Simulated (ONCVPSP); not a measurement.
**uranium: excitation energies, all-electron against ONCV**

| Item | Value |
| --- | --- |
| Element | uranium (U) |
| Generator | ONCVPSP 4.0.1 |
| Type | optimised norm-conserving Vanderbilt (ONCV) |
| Functional | PW91 |
| Relativity | scalar-relativistic |
| Frozen core | [Xe] 4f14 5d10 |
| Valence charge | 14 |
| Reference configuration | 5f3 6s2 6p6 6d1 7s2 |
| Partial waves | 6s+7s: rc 2.50 bohr, ncon 3, nbas 6, qcut 6.2 1/bohr, 2 projectors; 6p: rc 1.75 bohr, ncon 3, nbas 7, qcut 4.4 1/bohr, 1 projector; 6d: rc 2.80 bohr, ncon 4, nbas 9, qcut 3.2 1/bohr, 2 projectors, debl 3.3 Ha; 5f: rc 2.05 bohr, ncon 4, nbas 8, qcut 9.9 1/bohr, 1 projector |
| Local potential | polynomial inside 1.50 bohr (lpopt 5, dvloc0 0 Ha) |
| Core correction | none |

Energies are relative to the spin-unpolarised reference configuration 5f3 6s2 6p6 6d1 7s2; without spin polarisation the order of configurations can differ from experiment. Not all tests gave a result: 1 of 4 tests not solved or not reliable.

```tsv
valence configuration	charge	ΔE all-electron (eV)	error AE − PS (meV)
5f3 6s2 6p6 6d1 7s1	+1	6.754	-4.1
5f3 6s2 6p6 6d1 7s0	+2	18.836	-11
5f3 6s2 6p6 6d1 7s1.5	+0.5	2.744	-1.7
```

Note: ghosts flagged at negative energy: s at -26.6 eV; GHOST(+) flagged for p at 2.28 eV. A true bound ghost makes a file unfit for plane-wave use.

The ONCVPSP run behind this took 6.2 s on one thread (processor not recorded).
